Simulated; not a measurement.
Start from `NC[SiH](O)Br` and change one atom or group to get `N[SiH](O)Br`.

PBE0-D4/def2-TZVP geometries, multiplicity 1. Each molecule was computed in one conformer, which needn't be the lowest.

Scalar relativity is left out up to krypton. Spin–orbit coupling is left out; it splits and shifts lone-pair levels of the heavy atoms by tenths of an eV.

| property | `NC[SiH](O)Br` |
| --- | --- |
| LUMO energy (ωB97M-V/def2-TZVPP) / eV | 1.78 |
| HOMO energy (B3LYP/def2-TZVPP) / eV | -6.54 |
| LUMO energy (PBE0/def2-TZVPP) / eV | 0.23 |
| HOMO–LUMO gap (B3LYP/def2-TZVPP) / eV | 6.47 |
| size of the dipole moment (PBE/def2-TZVPP) / D | 1.43 |
| size of the dipole moment (B3LYP/def2-TZVPP) / D | 1.55 |

What does the change do to each property? (An estimate is asked.)

The program gave:
```csv
property,`N[SiH](O)Br`,shift
LUMO energy (ωB97M-V/def2-TZVPP) / eV,2.11,0.33
HOMO energy (B3LYP/def2-TZVPP) / eV,-7.74,-1.20
LUMO energy (PBE0/def2-TZVPP) / eV,0.67,0.44
HOMO–LUMO gap (B3LYP/def2-TZVPP) / eV,8.05,1.58
size of the dipole moment (PBE/def2-TZVPP) / D,2.57,1.14
size of the dipole moment (B3LYP/def2-TZVPP) / D,2.59,1.04
```

With PBE0 the HOMO falls by 1.22 eV and the LUMO rises by 0.44 eV, so the gap widens by about 1.66 eV. PBE moves the HOMO by -1.14 eV and ωB97M-V by -1.27 eV. Dipoles are sizes alone; their direction can turn.

B3LYP here is the variant with VWN-RPA as its local correlation; programs differ in this.

Positive LUMOs are unbound, so they and the gaps depend on the basis.

Wall times of runs on species here (8 to 11 atoms): B97M-V/def2-TZVPP single point, 3 s on 4 threads; PBE0-D4/def2-TZVPP single point (2 runs), 1.4 to 6.5 s each on 2 to 4 threads; PBE0-D4/def2-TZVP relaxation (2 runs), 15 to 17 s each on 2 to 4 threads, plus one NVIDIA H100 GPU for one of the runs; PBE0-D4/def2-TZVP vibrational analysis, 53 s on 4 threads. They ran on AMD EPYC 7R13 or Intel Xeon Platinum 8581C. The hosts and some GPUs were shared with other jobs. The program was a development build.
